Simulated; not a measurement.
The same path of ClH3Sn (5 atoms, charge 0, multiplicity 1) was run 3 times with different band settings. Lost on the way: Sn1–H3. Made: Cl2–H3.

Theory: RKS CAM-B3LYP-D4/def2-SVP.

Relaxed end points:

```xyz
5
Properties=species:S:1:pos:R:3
Sn 0.328 0.000 0.073
Cl 0.723 0.000 2.396
H 1.858 0.000 -0.674
H -0.558 1.415 -0.263
H -0.558 -1.415 -0.263
```

```xyz
5
Properties=species:S:1:pos:R:3
Sn -0.201 0.000 -0.923
Cl 1.547 0.000 1.496
H 2.672 0.000 0.863
H -1.113 1.269 -0.084
H -1.113 -1.269 -0.084
```

Common settings: spring 5.0 eV/Å²; start path through a guess of the saddle point; force threshold 0.03 eV/Å; iteration limit 60; end points relaxed.

| run | movable images | climbing image | optimiser |
| --- | --- | --- | --- |
| 1 | 5 | yes | quadratic models (default) |
| 2 | 5 | yes | fire |
| 3 | 6 | no | quadratic models (default) |

**Question.** What does each run give, and how far can it be trusted?

**Answer.** Run 1: converged after 7 iterations, highest image 2.141 eV above the first end. A vibrational analysis at the climbing image gives one clearly imaginary mode, 1096i cm⁻¹: a first-order saddle point.
Run 2: converged after 38 iterations, highest image 2.141 eV above the first end. Another band between the same ends (5 images) ends at a top of the same energy, where a vibrational analysis finds 1 clearly imaginary mode.
Run 3: converged after 8 iterations, highest image 1.995 eV above the first end. No image climbed, so the highest image needn't sit at the top of the path.
The orbitals stay closed-shell, which can raise the energy where a bond breaks towards radicals; this wasn't checked here.

Wall times: CAM-B3LYP-D4/def2-SVP relaxation (2 runs, 5 atoms), 12 to 17 s each; CAM-B3LYP-D4/def2-SVP vibrational analysis, 27 s; CAM-B3LYP-D4/def2-SVP path search (3 runs, 5 atoms), 77 s to 5.8 min each. They ran on one thread of Arm Neoverse V2. Launch command: `dft run input.yaml --threads 1 --pin off --max-ram 2048MiB --backend cpu --events-out ev --progress --plain --runs-dir out`. The times give a sense of scale, and aren't a controlled comparison. The hosts were shared with other jobs. The program was a development build.
